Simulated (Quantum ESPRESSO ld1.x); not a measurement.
Values are calculated unless marked as measured or tabulated.
Question: Species: Pa LXXI. Configuration: [Ar] 3d3 (the NIST ground configuration). Level of theory: scalar-relativistic Kohn-Sham, LDA (Slater exchange, VWN5 correlation), spin-polarised, spherical densities, point nucleus; open shells are filled with parallel spins first (ld1.x of Quantum ESPRESSO 7.5). Some entries of the table are withheld. Estimate them.

orbital,occ.,eigenvalue (hartree),<r^2> (bohr^2),<r> (bohr)
1s up,1,-4356.16,0.0002696,0.01386
1s down,1,-4356.13,0.0002696,0.01386
2s up,1,-972.919,0.003989,0.05793
2s down,1,-972.185,0.003986,0.05790
2p up,3,-844.873,0.003533,0.05374
2p down,3,-844.239,0.003529,0.05370
3s up,1,-373.087,0.02352,0.1434
3s down,1,-372.194,0.02356,0.1436
3p up,3,-336.518,0.02441,0.1452
3p down,3,-335.649,0.02446,0.1454
3d up,3,(1),(2),(3)
3d down,0,(4),(5),(6)
4s up,0,-193.076,0.08425,0.2734
4s down,0,-192.749,0.08448,0.2738
4p up,0,-178.626,0.08999,0.2816
4p down,0,-178.314,0.09025,0.2820

Answer: 
(1) 3d up eigenvalue (hartree): -309.200
(2) 3d up <r^2> (bohr^2): 0.01947
(3) 3d up <r> (bohr): 0.1298
(4) 3d down eigenvalue (hartree): -308.122
(5) 3d down <r^2> (bohr^2): 0.01954
(6) 3d down <r> (bohr): 0.1300

Timing: the calculation behind this needed 0.73 s on one thread (processor not recorded).
